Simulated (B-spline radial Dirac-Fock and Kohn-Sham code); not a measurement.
## Two-hole binding energies of Rn³⁸⁺

System: Rn³⁸⁺ in the configuration [Kr] 4d10 4f2.

Input of the calculation (task.json; shells as n, l, electrons):

```json
{"items": [{
  "Z": 86,
  "q": 38,
  "cfg": [[1, 0, 2], [2, 0, 2], [2, 1, 6], [3, 0, 2], [3, 1, 6], [3, 2, 10], [4, 0, 2], [4, 1, 6], [4, 2, 10], [4, 3, 2]],
  "A": 222,
  "rrms": 5.6915,
  "do": ["binding", "quiet", "double"]
}]}
```

Command: `python xray_run.py task.json out`

Level of theory: Dirac-Fock ΔSCF + Breit + QED; a radial atomic solver. U is the two-hole binding energy less the two single-hole energies, the effective repulsion of the holes after relaxation. Each two-hole energy is an average over J within one jj subconfiguration.

```csv
holes,E(a) (eV),E(b) (eV),E(ab) (eV),U (eV)
1s⁻¹ 3p3/2⁻¹,99969.9,5091.2,105240.0,178.9
1s⁻¹ 3d5/2⁻¹,99969.9,4447.2,104584.9,167.9
2s⁻¹ 2p1/2⁻¹,19635.3,18909.5,38866.8,322.0
2p1/2⁻²,18909.5,18909.5,38241.0,422.1
2p1/2⁻¹ 2p3/2⁻¹,18909.5,16191.6,35453.1,352.0
2p3/2⁻²,16191.6,16191.6,?,?
2p1/2⁻¹ 3s⁻¹,18909.5,6043.7,25115.9,162.7
2s⁻¹ 3d5/2⁻¹,19635.3,4447.2,24247.1,164.7
2p1/2⁻¹ 3p3/2⁻¹,18909.5,5091.2,24161.6,160.8
2p1/2⁻¹ 3d3/2⁻¹,18909.5,4576.7,23656.0,169.7
2p3/2⁻¹ 3p1/2⁻¹,16191.6,5720.4,22082.4,170.4
3p3/2⁻²,5091.2,5091.2,10301.6,119.1
3d5/2⁻²,4447.2,4447.2,9028.0,133.6
4d3/2⁻²,1941.6,1941.6,3946.3,63.0
```

Q: Give the missing two-hole energy and U.

A: E(ab) = 32716.6 eV and U = 333.4 eV.
